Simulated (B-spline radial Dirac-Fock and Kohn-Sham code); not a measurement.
Magnetic form factor of the 5d shell of Lr³⁰⁺

System: Lr³⁰⁺, [Xe] 4f14 5d5.

Model: Dirac-Fock orbitals of the configuration average with a finite nucleus. Program: a radial atomic solver. ⟨j_K⟩ is the integral of the 5d radial density with the spherical Bessel function j_K(4πsr), s = sin θ/λ.

```
s (Å⁻¹)     ⟨j0⟩    ⟨j2⟩    ⟨j4⟩
      0   1.0000  0.0000  0.0000
   0.08   0.9800  0.0080  0.0000
   0.09   0.9747  0.0101  0.0000
    0.1   0.9688  0.0124  0.0001
   0.12   0.9554  0.0177  0.0001
   0.15   0.9310  0.0273  0.0003
   0.17   0.9121  0.0346  0.0004
    0.2   0.8801  0.0469  0.0008
   0.24   0.8312  0.0653  0.0016
   0.28   0.7764  0.0855  0.0029
   0.33   0.7013  0.1121  0.0053
   0.39   0.6050  0.1443  0.0097
   0.46   0.4898  0.1794  0.0172
   0.54   0.3624  0.2124  0.0290
   0.64   0.2212  0.2381  0.0480
   0.75   0.1006  0.2433  0.0724
   0.89   0.0064  0.2176  0.1031
   1.05  -0.0298  0.1592  0.1282
   1.23  -0.0140  0.0851  0.1353
   1.45   0.0286  0.0182  0.1139
```

Radial moments of the shell: ⟨r²⟩ = 0.4286, ⟨r⁴⟩ = 0.2549, ⟨r⁶⟩ = 0.1924 in powers of bohr.

Values without a named source are computed, but for edge energies of neutral atoms, which are taken from tables.
